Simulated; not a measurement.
A geometry optimisation was started from the structure below. MoH6, start shape: trigonal prismatic.

```xyz
7

Mo     0.0000     0.0000     0.0000
H      1.3525     0.0000     1.1757
H     -0.6763     1.1713     1.1757
H     -0.6763    -1.1713     1.1757
H      1.3525     0.0000    -1.1757
H     -0.6763     1.1713    -1.1757
H     -0.6763    -1.1713    -1.1757
```
Charge 0, spin multiplicity 1.

Question: Does this structure survive relaxation with CCSD(T)/def2-TZVP with def2 ECPs, restricted, no frozen orbitals, and what comes out?

Answer: After 5 energy evaluations the energy has fallen by 6.06 kcal/mol and the intended bonds are there, in a shape that is trigonal prismatic. The end point (D3h): saddle of order 3, 1463i, 441i, 441i cm⁻¹. The 1463i mode moves all six H atoms equally, widening one H₃ triangle and narrowing the other. The symmetry of the start probably held the run here.
Followed downhill from there, the structure relaxes by a further 43.5 kcal/mol and now the bonds are those of the previous point, in a shape that is six-coordinate with largest angles of 117° and 117° (now against before: H–Mo 1.63/1.68 against 1.71 Å; sorted bond angles differing by up to 31°). The end point (C3v): minimum.

Final distances Mo1–H2 1.685 Å, Mo1–H3 1.685 Å, Mo1–H4 1.685 Å, Mo1–H5 1.632 Å, Mo1–H6 1.632 Å, Mo1–H7 1.632 Å; angles at Mo1 60, 60, 60, 65, 65, 65, 116, 116, 116, 116, 116, 116, 117, 117, 117°.

Frozen orbitals beyond the core potentials: 0. Bonds are judged by distance (1.2 times the sum of covalent radii, 1.32 for bridging hydrogen, 1.5 where pieces are held stiffly; atoms across a flat four-ring of two O, N, S or halogen bridges, and doubly bridged s-block atoms, are not joined).
